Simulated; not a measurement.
All-electron atom: Fe3+ in [Ne] 3s1 3p6 3d5 4s1 (not the ground configuration). All-electron calculation, non-relativistic Kohn-Sham, BLYP, spin-polarised, spherical densities, point nucleus; open shells are filled with parallel spins first. Program: a radial shooting solver on a logarithmic mesh with Libxc functionals.

Unscreened Slater integrals over Kohn-Sham orbitals (hartree). They are taken over the spin-up orbitals.

\begin{tabular}{lr}
integral & value \\ \hline
F0(4s,4s) & 0.41602 \\
F0(4s,3d) & 0.51996 \\
G2(4s,3d) & 0.057317 \\
F0(4s,3p) & 0.52644 \\
G1(4s,3p) & 0.040630 \\
F0(4s,3s) & 0.52842 \\
G0(4s,3s) & 0.029689 \\
F0(3d,3d) & 1.0020 \\
F2(3d,3d) & 0.47712 \\
F4(3d,3d) & 0.29962 \\
F0(3d,3p) & 1.0398 \\
F2(3d,3p) & 0.50101 \\
G1(3d,3p) & 0.61535 \\
G3(3d,3p) & 0.37823 \\
F0(3d,3s) & 1.0561 \\
G2(3d,3s) & 0.47046 \\
F0(3p,3p) & 1.0886 \\
F2(3p,3p) & 0.54750 \\
F0(3p,3s) & 1.1056 \\
G1(3p,3s) & 0.73402 \\
F0(3s,3s) & 1.1242 \\
\end{tabular}

Derived for the open shells (J is the average intra-shell exchange parameter used in DFT+U). 3d: Racah B = F2/49 - 5 F4/441 = 0.006340 hartree, C = 35 F4/441 = 0.02378 hartree, C/B = 3.75, F4/F2 = 0.628, J = (F2 + F4)/14 = 0.05548 hartree.

Cost: the run behind this needed 0.12 s of wall time on one thread (processor not recorded).
